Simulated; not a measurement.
Values are calculated unless marked as measured or tabulated.
Species: Bh91+. Configuration: [Ne] 3s2 3p4.

Level of theory: scalar-relativistic Kohn-Sham, LDA (Slater exchange, Perdew-Wang correlation), spin-unpolarised, spherical densities, point nucleus (a radial shooting solver on a logarithmic mesh with Libxc functionals).

Energy parts (eV):
total: -805427.69
kinetic: 1119926.92
electron-nucleus: -1975466.89
Hartree: 57217.18
exchange-correlation: -7104.90

Orbitals (lengths in bohr, moments of r in powers of bohr; <r^-3> diverges for s and p1/2; r(90%) holds 90 % of the orbital's charge):
orbital  occ.  eigenvalue (eV)      <r^2>  <1/r>  <r^-3>  r(90%)
1s          2        -180013.4  0.0001633  169.6       -  0.0201
2s          2        -43027.89   0.002357  40.24       -  0.0699
2p          6        -35245.68   0.002339  29.72   95280  0.0716
3s          2        -16969.90    0.01394  15.34       -   0.162
3p          4        -14766.27    0.01559  12.44   28500   0.173
3d          0        -13588.92    0.01259  11.30    2757   0.159
4s          0        -8874.233    0.04960  7.825       -   0.297
4p          0        -7997.103    0.05590  6.692   11680   0.316

The highest occupied level is 3p at -14766.3 eV. The density falls to 0.001 e/bohr^3 at r = 0.38 bohr. For comparison, the ionisation energy in NIST's Atomic Spectra Database is 14300 eV (theoretical). In exact Kohn-Sham theory the highest level is minus the ionisation energy, but local and semilocal functionals leave it too shallow, through self-interaction and a potential that decays too fast; potentials with the right tail come closer.

Beside tabulated values, note that spin-unpolarised runs miss the spin-polarisation part of the exchange energy of open shells, and scalar-relativistic runs lack spin-orbit coupling.

The run behind this took 0.09 s (wall time) on one thread (processor not recorded).
